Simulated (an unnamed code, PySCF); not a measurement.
Energy difference R1 + R2 → P1, each structure at its B3LYP-D3(BJ)/def2-TZVP stationary point, reached from a drawn start (curvature not checked).
P1, CH8O4Si (SMILES C[Si](O)(O)O.O) (charge 0, multiplicity 1):
```json
[
 {"atom": "C", "x (Å)": "1.9646", "y (Å)": "0.8293", "z (Å)": "-0.2327"},
 {"atom": "Si", "x (Å)": "0.2094", "y (Å)": "0.5267", "z (Å)": "0.2598"},
 {"atom": "O", "x (Å)": "-0.8203", "y (Å)": "0.7387", "z (Å)": "-0.9819"},
 {"atom": "O", "x (Å)": "-0.0985", "y (Å)": "1.5378", "z (Å)": "1.5212"},
 {"atom": "O", "x (Å)": "-0.0252", "y (Å)": "-1.0580", "z (Å)": "0.7497"},
 {"atom": "H", "x (Å)": "2.0752", "y (Å)": "1.8333", "z (Å)": "-0.6461"},
 {"atom": "H", "x (Å)": "2.6358", "y (Å)": "0.7449", "z (Å)": "0.6242"},
 {"atom": "H", "x (Å)": "2.2819", "y (Å)": "0.1113", "z (Å)": "-0.9904"},
 {"atom": "H", "x (Å)": "-1.4804", "y (Å)": "0.0369", "z (Å)": "-1.1310"},
 {"atom": "H", "x (Å)": "-1.0163", "y (Å)": "1.7668", "z (Å)": "1.6902"},
 {"atom": "H", "x (Å)": "0.2642", "y (Å)": "-1.2800", "z (Å)": "1.6386"},
 {"atom": "O", "x (Å)": "-2.2677", "y (Å)": "-1.6532", "z (Å)": "-0.8240"},
 {"atom": "H", "x (Å)": "-1.5509", "y (Å)": "-1.7993", "z (Å)": "-0.1814"},
 {"atom": "H", "x (Å)": "-2.1721", "y (Å)": "-2.3352", "z (Å)": "-1.4962"}
]
```
R1: CH6O3Si (SMILES C[Si](O)(O)O), charge 0, multiplicity 1.
R2, H2O (SMILES O) (charge 0, multiplicity 1):
```xyz
3

O      0.0000     0.0000     0.3896
H      0.0000     0.7650    -0.1948
H      0.0000    -0.7650    -0.1948
```

P less R. No zero-point or thermal terms. One arrangement of each flexible species, with no search for the lowest. No counterpoise correction.

Cores are frozen in the correlated methods. CBS(a, b) extrapolates the correlation energy as X⁻³ and adds the Hartree–Fock energy of set b.

The values were computed with the unnamed code (Gaussian orbitals); PySCF for the D3/D4 terms. Each number belongs to the level named beside it.

```csv
level,reaction energy (kcal/mol)
HF/aug-cc-pV(T+d)Z,-5.04
HF/aug-cc-pV(Q+d)Z,-4.93
PBE-D3(BJ)/def2-TZVPPD,-10.33
BLYP-D4/def2-TZVPPD,-9.76
PBE0-D4/def2-TZVPPD,-9.92
CAM-B3LYP-D3(BJ)/def2-TZVPPD,-10.33
"MP2/CBS(aug-cc-pV(T+d)Z, aug-cc-pV(Q+d)Z)",___
SCS-MP2/aug-cc-pV(T+d)Z,___
SCS-MP2/aug-cc-pV(Q+d)Z,___
```

Question: Fill in the missing entries.

Answer: 
- MP2/CBS(aug-cc-pV(T+d)Z, aug-cc-pV(Q+d)Z), reaction energy (kcal/mol): -9.56
- SCS-MP2/aug-cc-pV(T+d)Z, reaction energy (kcal/mol): -8.90
- SCS-MP2/aug-cc-pV(Q+d)Z, reaction energy (kcal/mol): -8.59

The unnamed code is a program for electronic structure.
